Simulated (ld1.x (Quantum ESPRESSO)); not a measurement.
**Building the RRKJ potential for berkelium (Bk) (PBEsol, scalar-relativistic).**

ld1.x (Quantum ESPRESSO) 7.5 was run on this input:

```
&input
   title='Bk', zed=97., rel=1, dft='PBESOL', iswitch=3,
   config='[Rn] 5f9 6d0 7s1.5 7p0.5',
   nld=4, rlderiv=3.25, eminld=-6.0, emaxld=5.0, deld=0.02
 /
 &inputp
   pseudotype=2, tm=.false., rho0=0.02, lloc=1,
   nlcc=.false.,
   file_pseudopw='Bk.UPF', file_wfcaegen='ae.wfc', file_wfcncgen='nc.wfc', file_beta='beta', file_chi='chi'
 /
4
6S  1  0   2.00   0.00  1.35  1.35  0.0
6D  3  2   0.00   0.00  3.00  3.00  0.0
5F  4  3   9.00   0.00  1.55  1.55  0.0
6P  2  1   6.00   0.00  2.25  2.25  0.0
 &test
   configts(1)='5f9 6s2 6p6 6d0 7s1.5 7p0.5'
 /
```

Command:

```bash
ld1.x < Bk.in > Bk.out
```

Output (shortened: banner, matrices, multipoles, cross overlaps and the repeated all-electron block are left out):

```
Program LD1 v.7.5
     --------------------------- All-electron run ----------------------------

     Bk
     scalar relativistic calculation

     atomic number is 97.00
     dft =PBESOL   lsd =0 sic =0 latt =0  beta=0.20 tr2=1.0E-14
     Exchange-correlation= PBESOL
                           (   1   4  10   8   0   0   0)
     mesh =1295 r(mesh) =  99.51307 a.u. xmin = -7.00 dx = 0.01250
     1 Ry =  13.60569312 eV, c = 137.03599908

     n l     nl                  e(Ry)          e(Ha)          e(eV)
     1 0     1S 1( 2.00)     -9726.1532     -4863.0766   -132331.0562
     2 0     2S 1( 2.00)     -1856.3263      -928.1632    -25256.6060
     2 1     2P 1( 6.00)     -1509.4394      -754.7197    -20536.9697
     3 0     3S 1( 2.00)      -476.5399      -238.2700     -6483.6559
     3 1     3P 1( 6.00)      -381.5536      -190.7768     -5191.3007
     4 0     4S 1( 2.00)      -125.0963       -62.5482     -1702.0223
     4 1     4P 1( 6.00)       -94.1722       -47.0861     -1281.2780
     3 2     3D 1(10.00)      -306.3601      -153.1801     -4168.2419
     5 0     5S 1( 2.00)       -28.4146       -14.2073      -386.6004
     5 1     5P 1( 6.00)       -18.6065        -9.3032      -253.1539
     4 2     4D 1(10.00)       -65.5674       -32.7837      -892.0901
     6 0     6S 1( 2.00)        -4.0762        -2.0381       -55.4599
     5 2     5D 1(10.00)        -8.9836        -4.4918      -122.2281
     4 3     4F 1(14.00)       -36.0833       -18.0416      -490.9381
     6 1     6P 1( 6.00)        -1.8158        -0.9079       -24.7046
     5 3     5F 1( 9.00)        -0.3312        -0.1656        -4.5057
     6 2     6D 1( 0.00)        -0.1147        -0.0574        -1.5612
     7 0     7S 1( 1.50)        -0.3329        -0.1664        -4.5288
     7 1     7P 1( 0.50)        -0.0951        -0.0476        -1.2944

     final scf error:  3.2E-16 reached in  33 iterations

     Etot =  -64139.626711 Ry,  -32069.813355 Ha, -872664.078051 eV

     Ekin =   77467.020314 Ry,   38733.510157 Ha, 1053992.505550 eV
     Encl = -164262.066335 Ry,  -82131.033168 Ha,-2234899.266309 eV
     Eh   =   23680.777337 Ry,   11840.388668 Ha,  322193.389355 eV
     Exc  =   -1025.358026 Ry,    -512.679013 Ha,  -13950.706647 eV

     normalization and overlap integrals

     s(1S/1S) =  1.000000  <r> =   0.0126  <r2> =    0.0002  r(max) =   0.0074
     s(2S/2S) =  1.000000  <r> =   0.0528  <r2> =    0.0033  r(max) =   0.0445
     s(2P/2P) =  1.000000  <r> =   0.0500  <r2> =    0.0031  r(max) =   0.0388
     s(3S/3S) =  1.000000  <r> =   0.1363  <r2> =    0.0213  r(max) =   0.1256
     s(3P/3P) =  1.000000  <r> =   0.1420  <r2> =    0.0234  r(max) =   0.1304
     s(4S/4S) =  1.000000  <r> =   0.2936  <r2> =    0.0973  r(max) =   0.2795
     s(4P/4P) =  1.000000  <r> =   0.3189  <r2> =    0.1154  r(max) =   0.3013
     s(3D/3D) =  1.000000  <r> =   0.1295  <r2> =    0.0196  r(max) =   0.1068
     s(5S/5S) =  1.000000  <r> =   0.6005  <r2> =    0.4030  r(max) =   0.5699
     s(5P/5P) =  1.000000  <r> =   0.6796  <r2> =    0.5184  r(max) =   0.6378
     s(4D/4D) =  1.000000  <r> =   0.3299  <r2> =    0.1251  r(max) =   0.3051
     s(6S/6S) =  1.000000  <r> =   1.3275  <r2> =    1.9711  r(max) =   1.2066
     s(5D/5D) =  1.000000  <r> =   0.7894  <r2> =    0.7077  r(max) =   0.7138
     s(4F/4F) =  1.000000  <r> =   0.3215  <r2> =    0.1203  r(max) =   0.2626
     s(6P/6P) =  1.000000  <r> =   1.6843  <r2> =    3.2062  r(max) =   1.4737
     s(5F/5F) =  1.000000  <r> =   1.2458  <r2> =    1.9718  r(max) =   0.8939
     s(6D/6D) =  1.000000  <r> =   3.6012  <r2> =   16.2760  r(max) =   2.3698
     s(7S/7S) =  1.000000  <r> =   3.9088  <r2> =   17.3693  r(max) =   3.2798
     s(7P/7P) =  1.000000  <r> =   6.1268  <r2> =   43.3469  r(max) =   5.0168

     ------------------------ End of All-electron run ------------------------

     --------------------- Generating NC pseudopotential ---------------------

      Generating local pot.: lloc=1, matching radius rcloc =   2.2500

      Wfc   6S  rcut= 1.350  Estimated cut-off energy=       25.96 Ry
      Using 4 Bessel functions for this wfc, rho(0) = 0.020
      This function has    0 nodes for 0 < r <    1.350

      Wfc   6D  rcut= 3.005  Estimated cut-off energy=       25.63 Ry
      This function has    0 nodes for 0 < r <    3.005

      Wfc   5F  rcut= 1.569  Estimated cut-off energy=      120.70 Ry
      This function has    0 nodes for 0 < r <    1.569

       Warning: n=3, l=1 expected 1 nodes, found 0
       Setting wfc to zero for this iteration
       (This warning will only be printed once per wavefunction)

     ------------------- End of pseudopotential generation -------------------

     Computing logarithmic derivative in   3.25945
     Message from routine compute phi:
     negative determinant

      ld=  -0.097873 f2ae -0.153914 faenor  0.455182
     Message from routine run_pseudo:
     Warning: convergence not achieved
     Computing logarithmic derivative in   3.25945
     Computing the partial wave expansion
     R is outside the sphere for l=    0 j= 0.00
       no projector for channel:   1
     R is outside the sphere for l=    2 j= 0.00
     R is outside the sphere for l=    3 j= 0.00

     ---------------------- Testing the pseudopotential ----------------------

     Bk
     scalar relativistic calculation

     atomic number is 97.00   valence charge is 19.00
     dft =PBESOL   lsd =0 sic =0 latt =0  beta=0.20 tr2=1.0E-14
     mesh =1295 r(mesh) =  99.51307 xmin = -7.00 dx = 0.01250

     n l     nl             e AE (Ry)        e PS (Ry)    De AE-PS (Ry)
     4 3     5F   1( 9.00)       -0.33116       -0.33116        0.00000
     1 0     6S   1( 2.00)       -4.07622       -4.07622       -0.00000
     2 1     6P   1( 6.00)       -1.81576       -1.81576        0.00000
     3 2     6D   1( 0.00)       -0.11475       -0.11475       -0.00000
     2 0     7S   1( 1.50)       -0.33286       -0.38091        0.04804  !
     3 1     7P   1( 0.50)       -0.09514       -0.09514        0.00000

     eps = 3.6E-12  iter =201

     Etot =  -64139.626711 Ry,  -32069.813355 Ha, -872664.078051 eV
     Etotps =  -216.713552 Ry,    -108.356776 Ha,   -2948.538088 eV

     Ekin =     142.234782 Ry,      71.117391 Ha,    1935.202801 eV
     Encl =    -446.512503 Ry,    -223.256252 Ha,   -6075.112098 eV
     Ehrt =     200.952296 Ry,     100.476148 Ha,    2734.095266 eV
     Ecxc =     -22.344413 Ry,     -11.172207 Ha,    -304.011227 eV
     Epseu=     -91.043714 Ry,     -45.521857 Ha,   -1238.712830 eV

     ---------------------- End of pseudopotential test ----------------------
```

Generation and configuration tests took about 7.1 s on one core of a shared server CPU.

Transferability test of the new file with ld1.x, input:

```
&input
   title='Bk', zed=97., rel=1, dft='PBESOL', iswitch=2,
   config='[Rn] 5f9 6d0 7s1.5 7p0.5'
 /
 &test
   file_pseudo='Bk.UPF', nconf=8,
   configts(1)='5f9 6s2 6p6 6d0 7s1.5 7p0.5',
   configts(2)='5f9 6s2 6p6 6d0 7s2 7p0',
   configts(3)='5f9 6s2 6p6 6d0 7s1 7p0',
   configts(4)='5f9 6s2 6p6 6d0 7s0 7p0',
   configts(5)='5f8 6s2 6p6 6d0 7s2 7p0',
   configts(6)='5f9 6s2 6p6 6d0.5 7s1.5 7p0',
   configts(7)='5f7 6s2 6p6 6d0 7s0 7p0',
   configts(8)='5f9 6s2 6p6 6d0 7s0 7p1'
 /
```

```bash
ld1.x < Bk.test.in > Bk.test.out
```

Pseudopotential blocks of its output, shortened (energy terms left out; the distinct warnings before each block abridged to one line each):

```
     Warning: convergence not achieved
     Warning: n=3, l=1 expected 1 nodes, found 0
     ---------------------- Testing the pseudopotential ----------------------

     n l     nl             e AE (Ry)        e PS (Ry)    De AE-PS (Ry)
     4 3     5F   1( 9.00)       -0.33116       -0.33116        0.00000
     1 0     6S   1( 2.00)       -4.07622       -4.07622       -0.00000
     2 1     6P   1( 6.00)       -1.81576       -1.81576        0.00000
     3 2     6D   1( 0.00)       -0.11475       -0.11475       -0.00000
     2 0     7S   1( 1.50)       -0.33286       -0.38091        0.04804  !
     3 1     7P   1( 0.50)       -0.09514       -0.09514        0.00000

     eps = 4.5E-11  iter =201

     Etot =  -64139.626707 Ry,  -32069.813354 Ha, -872664.078002 eV
     Etotps =  -216.713552 Ry,    -108.356776 Ha,   -2948.538089 eV

     ---------------------- End of pseudopotential test ----------------------

          Warning: convergence not achieved
     ---------------------- Testing the pseudopotential ----------------------

     n l     nl             e AE (Ry)        e PS (Ry)    De AE-PS (Ry)
     4 3     5F   1( 9.00)       -0.26477       -0.09931       -0.16546  !
     1 0     6S   1( 2.00)       -4.00818       -3.84292       -0.16526  !
     2 1     6P   1( 6.00)       -1.74803       -1.58287       -0.16515  !
     3 2     6D   1( 0.00)       -0.06751       -0.02025       -0.04725  !
     2 0     7S   1( 2.00)       -0.29166       -0.18908       -0.10258  !
     3 1     7P   1( 0.00)       -0.06323       -0.06323        0.00000

     eps = 9.4E-12  iter =201

     Etot =  -64139.743055 Ry,  -32069.871528 Ha, -872665.661001 eV
     Etotps =  -216.807699 Ry,    -108.403850 Ha,   -2949.819021 eV
     dEtot_ae =      -0.116348 Ry
     dEtot_ps =      -0.094147 Ry,   Delta E=      -0.022201 Ry

     ---------------------- End of pseudopotential test ----------------------

          Warning: convergence not achieved
     ---------------------- Testing the pseudopotential ----------------------

     n l     nl             e AE (Ry)        e PS (Ry)    De AE-PS (Ry)
     4 3     5F   1( 9.00)       -0.74435       -0.59048       -0.15387  !
     1 0     6S   1( 2.00)       -4.49175       -4.33714       -0.15461  !
     2 1     6P   1( 6.00)       -2.23109       -2.07489       -0.15619  !
     3 2     6D   1( 0.00)       -0.48242       -0.33072       -0.15169  !
     2 0     7S   1( 1.00)       -0.67923       -0.58980       -0.08943  !
     3 1     7P   1( 0.00)       -0.37036       -0.37036        0.00000

     eps = 1.8E-11  iter =201

     Etot =  -64139.261794 Ry,  -32069.630897 Ha, -872659.113100 eV
     Etotps =  -216.423966 Ry,    -108.211983 Ha,   -2944.598066 eV
     dEtot_ae =       0.364914 Ry
     dEtot_ps =       0.289586 Ry,   Delta E=       0.075327 Ry

     ---------------------- End of pseudopotential test ----------------------

          Warning: convergence not achieved
     ---------------------- Testing the pseudopotential ----------------------

     n l     nl             e AE (Ry)        e PS (Ry)    De AE-PS (Ry)
     4 3     5F   1( 9.00)       -1.29563       -1.18357       -0.11206  !
     1 0     6S   1( 2.00)       -5.04890       -4.93272       -0.11618  !
     2 1     6P   1( 6.00)       -2.78404       -2.66054       -0.12351  !
     3 2     6D   1( 0.00)       -0.96218       -0.82694       -0.13524  !
     2 0     7S   1( 0.00)       -1.10544       -1.05560       -0.04983  !
     3 1     7P   1( 0.00)       -0.71464       -0.71464        0.00000

     eps = 1.4E-11  iter =201

     Etot =  -64138.372802 Ry,  -32069.186401 Ha, -872647.017758 eV
     Etotps =  -215.606529 Ry,    -107.803265 Ha,   -2933.476271 eV
     dEtot_ae =       1.253905 Ry
     dEtot_ps =       1.107023 Ry,   Delta E=       0.146882 Ry

     ---------------------- End of pseudopotential test ----------------------

          Warning: convergence not achieved
     ---------------------- Testing the pseudopotential ----------------------

     n l     nl             e AE (Ry)        e PS (Ry)    De AE-PS (Ry)
     4 3     5F   1( 8.00)       -1.13599       -0.89035       -0.24564  !
     1 0     6S   1( 2.00)       -4.85725       -4.62429       -0.23296  !
     2 1     6P   1( 6.00)       -2.52717       -2.30980       -0.21737  !
     3 2     6D   1( 0.00)       -0.63781       -0.44542       -0.19239  !
     2 0     7S   1( 2.00)       -0.78641       -0.69690       -0.08951  !
     3 1     7P   1( 0.00)       -0.43054       -0.43054        0.00000

     eps = 7.2E-12  iter =201

     Etot =  -64139.054998 Ry,  -32069.527499 Ha, -872656.299499 eV
     Etotps =  -216.325235 Ry,    -108.162617 Ha,   -2943.254757 eV
     dEtot_ae =       0.571709 Ry
     dEtot_ps =       0.388318 Ry,   Delta E=       0.183392 Ry

     ---------------------- End of pseudopotential test ----------------------

          Warning: convergence not achieved
     ---------------------- Testing the pseudopotential ----------------------

     n l     nl             e AE (Ry)        e PS (Ry)    De AE-PS (Ry)
     4 3     5F   1( 9.00)       -0.25284       -0.10015       -0.15268  !
     1 0     6S   1( 2.00)       -3.99469       -3.84115       -0.15354  !
     2 1     6P   1( 6.00)       -1.73618       -1.58051       -0.15567  !
     3 2     6D   1( 0.50)       -0.06432       -0.00000       -0.06432  !
     2 0     7S   1( 1.50)       -0.28918       -0.18949       -0.09969  !
     3 1     7P   1( 0.00)       -0.06617       -0.06617        0.00000

     eps = 2.4E-10  iter =201

     Etot =  -64139.630894 Ry,  -32069.815447 Ha, -872664.134969 eV
     Etotps =  -216.713160 Ry,    -108.356580 Ha,   -2948.532744 eV
     dEtot_ae =      -0.004187 Ry
     dEtot_ps =       0.000393 Ry,   Delta E=      -0.004580 Ry

     ---------------------- End of pseudopotential test ----------------------

          Warning: convergence not achieved
     ---------------------- Testing the pseudopotential ----------------------

     n l     nl             e AE (Ry)        e PS (Ry)    De AE-PS (Ry)
     4 3     5F   1( 7.00)       -3.49805       -3.37797       -0.12008  !
     1 0     6S   1( 2.00)       -7.17614       -7.06024       -0.11590  !
     2 1     6P   1( 6.00)       -4.73685       -4.62622       -0.11063  !
     3 2     6D   1( 0.00)       -2.53768       -2.40029       -0.13739  !
     2 0     7S   1( 0.00)       -2.40598       -2.63186        0.22588  !
     3 1     7P   1( 0.00)       -1.79475       -0.55784       -1.23691  !

     eps = 3.1E-11  iter =201

     Etot =  -64133.648891 Ry,  -32066.824446 Ha, -872582.745674 eV
     Etotps =  -211.114769 Ry,    -105.557384 Ha,   -2872.362758 eV
     dEtot_ae =       5.977816 Ry
     dEtot_ps =       5.598784 Ry,   Delta E=       0.379032 Ry

     ---------------------- End of pseudopotential test ----------------------

          Warning: convergence not achieved
     Warning: n=1, l=0 expected 0 nodes, found 1
     Warning: n=4, l=3 expected 0 nodes, found 1
     ---------------------- Testing the pseudopotential ----------------------

     n l     nl             e AE (Ry)        e PS (Ry)    De AE-PS (Ry)
     4 3     5F   1( 9.00)       -0.86414       -1.18357        0.31944  !
     1 0     6S   1( 2.00)       -4.61534       -4.93272        0.31738  !
     2 1     6P   1( 6.00)       -2.35218       -2.66054        0.30836  !
     3 2     6D   1( 0.00)       -0.57009       -0.74112        0.17103  !
     2 0     7S   1( 0.00)       -0.74936       -0.97416        0.22481  !
     3 1     7P   1( 1.00)       -0.43779       -0.43779        0.00000

     eps = 1.2E-10  iter =201

     Etot =  -64138.951825 Ry,  -32069.475913 Ha, -872654.895764 eV
     Etotps =  -216.044316 Ry,    -108.022158 Ha,   -2939.432666 eV
     dEtot_ae =       0.674882 Ry
     dEtot_ps =       0.669236 Ry,   Delta E=       0.005646 Ry

     ---------------------- End of pseudopotential test ----------------------
```
